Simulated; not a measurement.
Cost and result up the ladder for cis-Mn(CN)2(en)2 (C6H16MnN6) (29 atoms). Charge 0, multiplicity 2. Geometry: PBE-D4/def2-SVP.

```xyz
29

C    -1.930    1.275    0.689
C     0.751    1.577    1.666
C    -1.412    0.251   -2.230
C    -0.227    1.191   -2.417
C     0.545   -1.959    1.784
C     1.861   -1.337    1.333
Mn   -0.206    0.498    0.411
N    -3.049    1.676    0.624
N     1.508    2.051    2.453
N    -1.116   -0.673   -1.105
N     0.024    1.851   -1.124
N    -0.432   -0.866    1.938
N     1.617   -0.540    0.103
H    -0.605   -1.503   -1.453
H    -2.011   -1.020   -0.731
H    -1.647   -0.283   -3.178
H    -2.302    0.841   -1.928
H     0.682    0.614   -2.701
H    -0.431    1.906   -3.247
H    -0.703    2.555   -0.923
H     0.925    2.349   -1.106
H    -0.228   -0.306    2.780
H    -1.395   -1.212    2.044
H     0.698   -2.550    2.715
H     0.166   -2.663    1.010
H     2.212   -0.623    2.107
H     2.641   -2.119    1.195
H     1.700   -1.145   -0.733
H     2.364    0.165    0.025
```

The program on 2 threads of AMD EPYC 7R13 on a shared host and a share (18 GiB) of an NVIDIA H100 80GB HBM3. Times are rough, and most runs start from the orbitals of an earlier one. PBE0-D4/def2-TZVP serves as the yardstick here, not as an exact answer. Differences are given only for rows in sets of like size (and for xTB, whose basis is part of the method), since another set adds its own error. Binding counts from free atoms at the same level (C triplet, Mn sextet, N quartet, H doublet; other spins of the atoms weren't run), without zero-point energy or a counterpoise term.

Single mean-field runs in def2-TZVP are fitted with def2-universal-jkfit. No other spin state of charge 0 was run. Another isomer (doublet) lies 0.46 eV lower at PBE0-D4/def2-TZVP; other spin states weren't run for this one.

Run but left out: MP2/def2-TZVP (⟨S²⟩ 0.90, where a pure state has 0.75).

| level | functions | wall time |
| --- | --- | --- |
| PBE-D4/def2-SVP | 279 | 4.3 s |
| revPBE-D4/def2-TZVP | 513 | 4.6 s |
| PBE-D4/def2-TZVP (with forces) | 513 | 4.8 s |
| PBE0-D4/def2-SVP | 279 | 6 s |
| r2SCAN-D4/def2-TZVP | 513 | 6.5 s |
| PBE0-D4/def2-TZVP | 513 | 7.5 s |

Question: Estimate what each level gives for the binding energy per atom (eV).

Answer: 
```csv
level,binding energy per atom (eV),difference from PBE0-D4/def2-TZVP (eV)
PBE-D4/def2-SVP,4.23,–
revPBE-D4/def2-TZVP,4.08,0.05
PBE-D4/def2-TZVP (with forces),4.19,0.16
PBE0-D4/def2-SVP,4.07,–
r2SCAN-D4/def2-TZVP,4.02,-0.01
PBE0-D4/def2-TZVP,4.03,0.00
```
